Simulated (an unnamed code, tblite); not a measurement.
Cost and result up the ladder for SnH2Me(vinyl) (C₃H₈Sn) (12 atoms). Total charge 0; singlet. Geometry: PBE-D4/def2-SVP.

Cartesian coordinates in Å:
```
Sn -0.1346 -0.9665 0.0531
H -1.4585 -2.0610 0.2981
H 0.9942 -1.6559 -1.0686
C 0.8298 -0.5763 1.9604
H 1.1957 -1.5232 2.4017
H 0.1079 -0.1094 2.6578
H 1.6849 0.1105 1.8118
C -0.8435 0.8730 -0.8225
C -0.3872 1.3470 -1.9966
H -1.6100 1.4526 -0.2746
H 0.3758 0.8133 -2.5912
H -0.7544 2.2959 -2.4293
```

The unnamed code on 4 threads of Intel Xeon on a shared host; xTB runs through tblite. Times are rough, summed over both states, and most runs start from the orbitals of an earlier one. PBE0-D4/def2-TZVP serves as the yardstick here, not as an exact answer. The other state is a triplet.

In the def2 sets Sn takes a core potential; there is no spin–orbit coupling. The xTB rows come from tblite.

xTB has no spin-polarisation term.

| level | functions | wall time | vertical triplet (eV) | difference from PBE0-D4/def2-TZVP (eV) |
| --- | --- | --- | --- | --- |
| GFN2-xTB | 29 | – | 4.94 | 0.87 |
| GFN1-xTB | 37 | – | 4.77 | 0.69 |
| PBE-D4/def2-TZVP | 191 | 17 s | 4.24 | 0.17 |
| r2SCAN-D4/def2-TZVP | 191 | 26 s | 3.94 | -0.13 |
| PBE0-D4/def2-TZVP | 191 | 27 s | 4.07 | 0.00 |
